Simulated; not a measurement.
Single points on C₈H₁₂AuN₄⁺ (relaxed from a model of [Au(NCMe)4]+, whose bonding it doesn't keep).

```yaml
crystal:
  periodic: [false, false, false]
  atoms:
    - {symbol: Au, position_ang: [-0.807142, 1.247565, 0.970959]}
    - {symbol: N, position_ang: [-0.290778, 0.290720, 2.617124]}
    - {symbol: C, position_ang: [-0.035922, -0.296706, 3.590525]}
    - {symbol: C, position_ang: [0.275542, -1.024392, 4.801643]}
    - {symbol: H, position_ang: [-0.652015, -1.454447, 5.231017]}
    - {symbol: H, position_ang: [0.734565, -0.343199, 5.546425]}
    - {symbol: H, position_ang: [0.984688, -1.846942, 4.579064]}
    - {symbol: N, position_ang: [1.363452, -0.493191, -0.547429]}
    - {symbol: C, position_ang: [2.478614, -0.382548, -0.888742]}
    - {symbol: C, position_ang: [3.864441, -0.245701, -1.313780]}
    - {symbol: H, position_ang: [3.935366, -0.291100, -2.418753]}
    - {symbol: H, position_ang: [4.481287, -1.061743, -0.887360]}
    - {symbol: H, position_ang: [4.278027, 0.724328, -0.972920]}
    - {symbol: N, position_ang: [-1.354744, 2.310261, -0.599517]}
    - {symbol: C, position_ang: [-1.747641, 2.905080, -1.521067]}
    - {symbol: C, position_ang: [-2.242570, 3.643285, -2.662629]}
    - {symbol: H, position_ang: [-3.292974, 3.354085, -2.869165]}
    - {symbol: H, position_ang: [-1.625024, 3.421435, -3.556187]}
    - {symbol: H, position_ang: [-2.202242, 4.732107, -2.457154]}
    - {symbol: N, position_ang: [-2.328019, -0.939007, -0.068416]}
    - {symbol: C, position_ang: [-1.812782, -1.821420, -0.640741]}
    - {symbol: C, position_ang: [-1.136610, -2.898572, -1.345666]}
    - {symbol: H, position_ang: [-0.052717, -2.670675, -1.390038]}
    - {symbol: H, position_ang: [-1.529444, -2.996719, -2.376977]}
    - {symbol: H, position_ang: [-1.285358, -3.862506, -0.820228]}
basis:
  gaussian: {orbitals: def2-TZVP, initial_orbitals: start.molden}
total_charge: 1
hamiltonian: {xc: {name: BHLYP}, dispersion: d4}
scf: {omitted_lower_state_checks: [starts]}
output: {orbitals: {seedname: orbitals}}
```

The file start.molden holds the orbitals of an earlier run on this structure, at another level or in another basis.

```sh
$ dft run in.yaml --threads 6 --pin off --events-out ev --progress --plain --max-ram 7833MiB
```

Output, abridged:

```
Functional definition: BHLYP
3452 factors; their error is unknown
mean field evaluation 1: about -18131.4791 eV, gradient 1.2e1 eV
mean field evaluation 2: about -18131.7213 eV, gradient 2.8e-1 eV
mean field evaluation 4: about -18131.8824 eV, gradient 1.6e-3 eV
mean field -18131.88236218 eV, -666.3343865788 hartree, gradient 1.7e-5 eV, S^2 0.000000; 0 other end points of the search recorded, 0 dependent functions left out
reference -18131.88269030 eV, -666.3343986371 hartree; 53, 53 occupied and 431, 431 virtual orbitals, 3452 factors
Total energy: -18132.54013554 eV, -666.3585593041 hartree
Checks for a lower state left out: starts
```

It took 31 s on 6 threads of Intel Xeon on a shared host, peak host memory 2.7 GiB.

As the first input, with `hamiltonian: {xc: r2scan, dispersion: d4}`, `output: {forces: true, orbitals: {seedname: orbitals}}` (abridged; 23 s):

```
Functional definition: r2SCAN
mean field -18137.75113597 eV, -666.5500600376 hartree, gradient 1.7e-5 eV, S^2 0.000000
Total energy: -18137.91529049 eV, -666.5560926049 hartree
Atom 0 force    -0.020864    -0.015469    -0.006843 eV/Å
Atom 1 force     0.388293    -0.877972     1.453781 eV/Å
Atom 2 force    -0.368278     0.824808    -1.370862 eV/Å
Atom 3 force     0.062849    -0.153974     0.260591 eV/Å
Atom 4 force     0.432672     0.224192    -0.238804 eV/Å
Atom 5 force    -0.227211    -0.303936    -0.389497 eV/Å
Atom 6 force    -0.346059     0.411547     0.071508 eV/Å
Atom 7 force     1.776253     0.166990    -0.542294 eV/Å
Atom 8 force    -1.434257    -0.135610     0.439387 eV/Å
Atom 9 force     0.297521     0.030993    -0.087140 eV/Å
Atom 10 force    -0.073823     0.017343     0.538311 eV/Å
Atom 11 force    -0.335402     0.386208    -0.192133 eV/Å
Atom 12 force    -0.234367    -0.465606    -0.150670 eV/Å
Atom 13 force    -0.586060     0.888014    -1.374029 eV/Å
Atom 14 force     0.542291    -0.843187     1.297797 eV/Å
Atom 15 force    -0.107925     0.157840    -0.241038 eV/Å
Atom 16 force     0.513032     0.116233     0.128790 eV/Å
Atom 17 force    -0.280582     0.084494     0.457014 eV/Å
Atom 18 force    -0.005149    -0.539287    -0.065465 eV/Å
Atom 19 force     0.790739    -1.399296    -0.906027 eV/Å
Atom 20 force    -0.618930     1.162149     0.746111 eV/Å
Atom 21 force     0.141372    -0.199249    -0.137400 eV/Å
Atom 22 force    -0.522637    -0.103526     0.026192 eV/Å
Atom 23 force     0.165584     0.080014     0.507467 eV/Å
Atom 24 force     0.050938     0.486290    -0.224746 eV/Å
Dipole moment:     0.858980    -0.192320    -0.350857 e Å
Checks for a lower state left out: starts
```

First input, but with `gaussian: {orbitals: def2-SVP, initial_orbitals: start.molden}`, `correlation: {method: mp2}` and without the key `hamiltonian` (abridged; 12 s):

```
Functional definition: HF
mean field -18012.40578467 eV, -661.9437033393 hartree, gradient 3.2e-6 eV, S^2 0.000000
12 core orbitals not correlated: weight in the atoms' cores, before any rotation towards them, 1.000 or more for the frozen orbitals, at most 0.000 for the correlated occupied ones
second order -56.57803483 eV of doubles, -0.00000000 eV of singles
Total energy: -18068.98381949 eV, -664.0229077692 hartree
Checks for a lower state left out: starts
```

The first input with `hamiltonian: {xc: pbe0, dispersion: d4}` (abridged; 30 s):

```
Functional definition: PBE0
mean field -18126.90307629 eV, -666.1514011973 hartree, gradient 1.3e-5 eV, S^2 0.000000
Total energy: -18127.37581078 eV, -666.1687738696 hartree
Checks for a lower state left out: starts
```

Geometry: PBE-D4/def2-SVP.

In the def2 sets Au takes a core potential; there is no spin–orbit coupling. Correlated methods freeze 12 core orbitals; core or outer-core shells of Au are correlated, in sets that lack core-valence functions. In the singlet geometry the species has come apart into loosely held pieces.
